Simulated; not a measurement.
Reactions of `BSC(F)[SiH3]`.

Isolated molecules relaxed with PBE0-D4/def2-TZVP; ΔE leaves out vibrations. CCSD(T)/CBS adds triple-zeta CCSD(T) − MP2 to the extrapolated MP2 energy (def2 sets, frozen cores). This one scheme is used for every species. For Ge outer-core shells are correlated without core-valence functions, which leaves a few kJ/mol of doubt a bond. Scalar relativity is left out up to krypton. Each species was taken in one conformer, which may not be the lowest.

Question: Order these by ΔE at CCSD(T)/CBS, lowest first. (Best estimate.)
A. `BSC(F)[SiH3]` + `[SiH3]N[SiH2]Cl` → `BN([SiH3])[SiH2]Cl` + `FC([SiH3])S`
B. `BSC(F)[SiH3]` + `[OH][AlH][CH2]S` → `B[O][AlH][CH2]S` + `FC([SiH3])S`
C. `BSC(F)[SiH3]` + `O=[C](O)[GeH3]` → `BO[C](=O)[GeH3]` + `FC([SiH3])S`
D. `BSC(F)[SiH3]` + `C[SiH2][SiH2]S` → `BS[SiH2][SiH2]C` + `FC([SiH3])S`
E. `BSC(F)[SiH3]` + `O[SiH3]` → `FC([SiH3])O[SiH3]` + `BS`
F. `BSC(F)[SiH3]` + `[CH3][GeH2][Cl]` → `B[CH2][GeH2][Cl]` + `FC([SiH3])S`

Answer: B (-10.4 kcal/mol), A (-6.2 kcal/mol), C (-3.1 kcal/mol), D (+0.1 kcal/mol), E (+4.2 kcal/mol), F (+18.6 kcal/mol).

Largest T1 diagnostic: 0.015, for `BO[C](=O)[GeH3]`.

Wall times of runs on species here (5 to 14 atoms): PBE0-D4/def2-TZVP relaxation (15 runs), 4.1 s to 2.2 min each; PBE0-D4/def2-TZVP vibrational analysis (12 runs), 8 s to 11 min each. They ran on 2 to 4 threads of various AMD EPYC and Arm Neoverse processors (where recorded). Some hosts were shared, and the program was a development build.
